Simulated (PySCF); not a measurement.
**17O chemical shifts**

In vacuum, one computed conformer, non-relativistic, averaged over atoms made equivalent by symmetry, fast rotation or ring inversion. GFN2-xTB geometry; PBE0/pcSseg-1 with gauge-including orbitals; PySCF.

Shieldings were converted by a linear fit to measured shifts: 17O: δ = 266.70 − 0.911σ (rms 10.7 ppm, 155 shifts, 12.2 ppm with the 3 outliers that the fit left out vs liquid water, solution or neat liquid). A few per cent of atoms miss by over 2 rms, more outside the fitted compound classes.

(1) Give the 17O shifts of `C=NC[SiH2][Si@H](O)C#N`, `C=NCC1=CCS(=O)(=O)C1`, `O=NF`, `NC(=O)[C@@H]1CC(=O)CCS1`.

(2) Order these by 17O shift, lowest first.
A. Fc1cncc2occc12
B. Cc1csc(C(=O)Cl)c1
C. CN(C)C(=O)C#CCF
D. Cl[C@@H]1C=CO[SiH2]1
E. N#C[Si@H]([SiH3])OCC[SiH3]
F. Fc1cccc2oncc12

Results:

(1) 
| compound | environment | δ (ppm) |
| --- | --- | --- |
| C=NC[SiH2][Si@H](O)C#N | oxygen bonded to Si, H | -7.3 |
| C=NCC1=CCS(=O)(=O)C1 | S=O oxygen (×2) | 174.0 |
| O=NF | oxygen bonded to N | 754.8 |
| [NH2:1][C:2](=[O:3])[C@@H:4]1[CH2:5][C:6](=[O:7])[CH2:8][CH2:9][S:10]1 | O7: ketone oxygen | 581.2 |
| [NH2:1][C:2](=[O:3])[C@@H:4]1[CH2:5][C:6](=[O:7])[CH2:8][CH2:9][S:10]1 | O3: amide-type carbonyl oxygen | 340.2 |

(2) E (0.3 ppm, oxygen bonded to C, Si), D (56.0 ppm, oxygen bonded to C, Si, in a 5-membered ring), A (193.8 ppm, aromatic ring oxygen), F (289.2 ppm, aromatic ring oxygen), C (339.4 ppm, amide-type carbonyl oxygen), B (453.1 ppm, carbonyl oxygen).

In solution the two oxygens of a carboxylic acid give one averaged line by proton exchange, and hydrogen bonding shields acid and N–H amide carbonyl oxygens by tens of ppm; neither is in these numbers.

Time and hardware: 10 timed runs behind this (PBE0/pcSseg-1 NMR shielding; inputs of 3 to 19 atoms) took 6.2 s to 2.1 min of wall time each (median 47 s), on one thread of various Arm Neoverse and Intel Xeon processors (where recorded). Some hosts were shared with other jobs, which can slow a run.
